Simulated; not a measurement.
All-electron atom: the aluminium ion Al2+ in [He] 2s1 2p6 3s2 (not the ground configuration).

Calculated with a radial shooting solver on a logarithmic mesh with Libxc functionals: scalar-relativistic Kohn-Sham, LDA (Slater exchange, Perdew-Wang correlation), spin-polarised, spherical densities, finite nucleus; open shells are filled with parallel spins first; Fermi nuclear charge, rms radius 3.061 fm.

Energy parts (Ry):
total: -473.59839
kinetic: 474.04297
electron-nucleus: -1109.31607
Hartree: 194.21573
exchange-correlation: -32.54102

Orbitals (lengths in bohr, moments of r in powers of bohr):
orbital  occ.  eigenvalue (Ry)    <r^2>
1s up       1        -113.9393  0.01957
1s down     1        -113.8002  0.01957
2s up       1        -10.73635   0.4444
2s down     0        -10.51818   0.4494
2p up       3         -7.98857   0.4149
2p down     3         -7.78551   0.4210
3s up       1         -2.03067    4.674
3s down     1         -2.01167    4.745

The highest occupied level is 3s down at -27.370 eV. The configuration is held as typed, so some empty levels lie below it. The spin density at the nucleus is 50.64 e/bohr^3 (1s 0.67, 2s 49.89, 3s 0.08). Spin moment in Bohr magnetons: 1.

Time and hardware: the calculation behind this took 0.09 s of wall time on one thread (processor not recorded).
